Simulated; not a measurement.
Reactions of CH₇ClSSi₂, SMILES `C[SiH2]S[SiH2]Cl`.

Gas-phase electronic energies from the program, PBE0-D4/def2-TZVP geometries. CCSD(T)/CBS adds triple-zeta CCSD(T) − MP2 to the extrapolated MP2 energy (def2 sets, frozen cores). This one scheme is used for every species, atoms too. Double bonds are as drawn, so ΔE can hold a change between cis and trans. Functionals use def2-TZVPP. Open shells (•) are unrestricted, without spin–orbit coupling. Spin–orbit coupling would lower the free atoms: a little for Cl. Elements past krypton have def2 core potentials. Bonds to Ge, Te are less sure, by a few kJ/mol each and by 10 to 20 or more in all where they break to atoms, as the def2 sets lack core-valence functions. Scalar relativity is left out up to krypton. Each species was taken in one conformer, which may not be the lowest.

```
                                                                            reaction  B2PLYP (kcal/mol)  ωB97X-V (kcal/mol)
             `C[SiH2]S[SiH2]Cl` + `BC(F)[SiH3]` → `C[SiH2]S[SiH2]F` + `BC([SiH3])Cl`              -19.2               -17.8
`C[SiH2]S[SiH2]Cl` + `[CH3][Al]([F])[SH]` → `C[S][Al]([CH3])[F]` + `[SiH3]S[SiH2]Cl`               16.7                16.3
                             `C[SiH2]S[SiH2]Cl` + `OCO` → `C[SiH2]OCO` + `S[SiH2]Cl`               -6.7                -5.6
                                 `C[SiH2]S[SiH2]Cl` + H–F → `F[SiH2]S[SiH2]Cl` + CH₄              -34.9               -33.5
                                  `C[SiH2]S[SiH2]Cl` → `[CH3]`• + `[SiH2]S[SiH2]Cl`•               89.2                94.6
                              `C[SiH2]S[SiH2]Cl` + CH₃OH → `CO[SiH2]S[SiH2]Cl` + CH₄              -24.4               -24.1
         `C[SiH2]S[SiH2]Cl` + `CC/C=C/[SiH3]` → `C[SiH2]/C=C/[SiH3]` + `CCS[SiH2]Cl`               20.8                21.1
                                `C[SiH2]S[SiH2]Cl` + HCl → `C[SiH2]Cl` + `S[SiH2]Cl`               -9.3                -8.5
           `C[SiH2]S[SiH2]Cl` + `C[Te][GeH3]` → `C[SiH2][Te]C` + `Cl[SiH2][S][GeH3]`                6.0                 5.8
                                        `C[SiH2]S[SiH2]Cl` → Cl• + `C[SiH2]S[SiH2]`•              107.4               112.0
```

Problem. Give the CCSD(T)/CBS values in the same order. (Estimate.)

Solution. The calculation gave: -20.3, 16.7, -4.9, -32.4, 93.7, -23.9, 20.9, -7.6, 5.4, 112.3 kcal/mol.

Largest T1 diagnostic: 0.014, for `C[SiH2]S[SiH2]`•.

Wall times of runs on species here (2 to 15 atoms): PBE0-D4/def2-TZVPP single point (26 runs), 0.15 to 13 s each on 2 to 4 threads, plus one NVIDIA H100 GPU for one of the runs; wB97X-V/def2-TZVPP single point (26 runs), 0.4 to 28 s each on 2 to 4 threads, plus one NVIDIA H100 GPU for one of the runs; CCSD(T)/def2-TZVPP single point (26 runs), 0.25 s to 20 min each on 2 to 4 threads, plus one NVIDIA H100 GPU for 3 of the runs; PBE0-D4/def2-TZVP vibrational analysis (19 runs), 1.2 s to 4.4 min each on 2 to 4 threads, plus one NVIDIA H100 GPU for one of the runs. They ran on various AMD EPYC, Arm Neoverse and Intel Xeon processors (where recorded). Some hosts and some GPUs were shared, so the times are rough. The program was a development build.
